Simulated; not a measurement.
Results of a calculation; reference values are marked as such.
All-electron atom: the scandium ion Sc3+ in [Ar] (the NIST ground configuration). Level of theory: scalar-relativistic Kohn-Sham, PBE, spin-polarised, spherical densities, finite nucleus; Fermi nuclear charge, rms radius 3.5459 fm (a radial shooting solver on a logarithmic mesh with Libxc functionals).

X-ray form factor f0, the Fourier transform of the density (f0(0) = 18):

| sin(theta)/lambda (1/angstrom) | f0 (electrons) |
|---|---|
| 0.05 | 17.773 |
| 0.1 | 17.123 |
| 0.15 | 16.139 |
| 0.2 | 14.944 |
| 0.25 | 13.664 |
| 0.3 | 12.409 |
| 0.4 | 10.251 |
| 0.5 | 8.709 |
| 0.6 | 7.690 |
| 0.8 | 6.454 |
| 1 | 5.500 |
| 1.25 | 4.352 |
| 1.5 | 3.359 |
| 2 | 2.097 |

Run time: the calculation behind this took 0.12 s of wall time on one thread (processor not recorded).
